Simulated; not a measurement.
Fm1.5+, 98.5 electrons, occupied as [Rn] 5f11 6d1.5 (fractional occupations, a model configuration).

Calculated with a radial shooting solver on a logarithmic mesh with Libxc functionals: scalar-relativistic Kohn-Sham, r2SCAN, spin-unpolarised, spherical densities, finite nucleus; meta-GGA in the generalised Kohn-Sham scheme; Fermi nuclear charge, rms radius 5.89 fm (estimated from 0.836 A^(1/3) + 0.57 fm).

Energy parts (eV):
total: -944128.97
kinetic: 1153644.41
electron-nucleus: -2428662.73
Hartree: 345854.62
exchange-correlation: -14965.28

Orbitals (lengths in bohr, moments of r in powers of bohr; <r^-3> diverges for s and p1/2):
| orbital | occ. | eigenvalue (eV) | <r^-3> | <r^2> | <r> | <r^4> |
|---|---|---|---|---|---|---|
| 1s | 2 | -142726.5 | - | 0.0002050 | 0.01200 | 1.240e-07 |
| 2s | 2 | -27631.74 | - | 0.003025 | 0.05031 | 0.00001624 |
| 2p | 6 | -22211.15 | 68370 | 0.002845 | 0.04811 | 0.00001626 |
| 3s | 2 | -7185.421 | - | 0.01941 | 0.1301 | 0.0005700 |
| 3p | 6 | -5704.870 | 17180 | 0.02160 | 0.1363 | 0.0007309 |
| 3d | 10 | -4578.974 | 1749 | 0.01816 | 0.1247 | 0.0005732 |
| 4s | 2 | -1935.940 | - | 0.08797 | 0.2793 | 0.01103 |
| 4p | 6 | -1452.747 | 4723 | 0.1051 | 0.3043 | 0.01603 |
| 4d | 10 | -1021.528 | 446.1 | 0.1138 | 0.3147 | 0.01974 |
| 4f | 14 | -586.1451 | 102.7 | 0.1078 | 0.3047 | 0.02012 |
| 5s | 2 | -457.0439 | - | 0.3612 | 0.5686 | 0.1818 |
| 5p | 6 | -302.9552 | 1204 | 0.4650 | 0.6438 | 0.3070 |
| 5d | 10 | -154.8254 | 96.39 | 0.6252 | 0.7421 | 0.5874 |
| 5f | 11 | -19.6086 | 11.99 | 1.406 | 1.072 | 4.262 |
| 6s | 2 | -75.1816 | - | 1.740 | 1.247 | 4.368 |
| 6p | 6 | -38.8989 | 184.9 | 2.778 | 1.570 | 11.64 |
| 6d | 1.5 | -10.2526 | 5.822 | 8.276 | 2.654 | 123.0 |

The highest occupied level is 6d at -10.253 eV. The electron density at the nucleus is 1.368e+07 e/bohr^3 (large components only). Summed over all electrons, <r^2> = 61.62 bohr^2, which gives a Langevin (diamagnetic) susceptibility term of -48.8 x 10^-6 cm^3/mol.

The calculation behind this needed 0.16 s (wall time) on one thread (processor not recorded).
